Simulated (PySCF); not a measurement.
Lowest empty level (eV) of eight silicon and germanium compounds: PBE beside B3LYP, computed with PySCF for isolated molecules in the bases named; differences from unrounded values. The eight are the first of their class met in an unordered collection, after screening for sound electronic states; none was chosen by its value. Each molecule has one DFT geometry for both levels.

```csv
molecule,basis,B3LYP,PBE,difference
"C3H4ClFSi, SMILES FC=C=C([SiH3])Cl",def2-TZVP,-1.52,-2.26,-0.74
"CH12OSi4, SMILES O[Si@H](C[SiH3])[SiH2][SiH3]",def2-TZVP,-0.61,-1.27,-0.66
"C₃H₇NOSi, SMILES N#CCCO[SiH3]",def2-TZVP,-0.37,-1.03,-0.66
"1-silylprop-2-en-1-one (C3H6OSi), SMILES C=CC(=O)[SiH3]",def2-TZVP,-2.54,-3.32,-0.78
"C₃H₈N₂Si, SMILES C[Si@]1(N)C=NC1",def2-TZVP,-0.75,-1.60,-0.84
"C3H10Si3, SMILES [SiH3]C#C[SiH2][SiH2]C",def2-TZVP,-0.91,-1.63,-0.71
"CH4ClFOSi2, SMILES C1[Si@H](Cl)[Si@H](O1)F",def2-TZVP,-1.22,-1.92,-0.70
"Si(Cl)(OH)(NH2)2 (ClH₅N₂OSi), SMILES [Si](Cl)(O)(N)N",def2-TZVP,0.31,-0.18,-0.49
```

PBE lies below B3LYP in 8 and above it in 0 of the eight; the mean signed difference is -0.70 and the largest -0.84 eV.
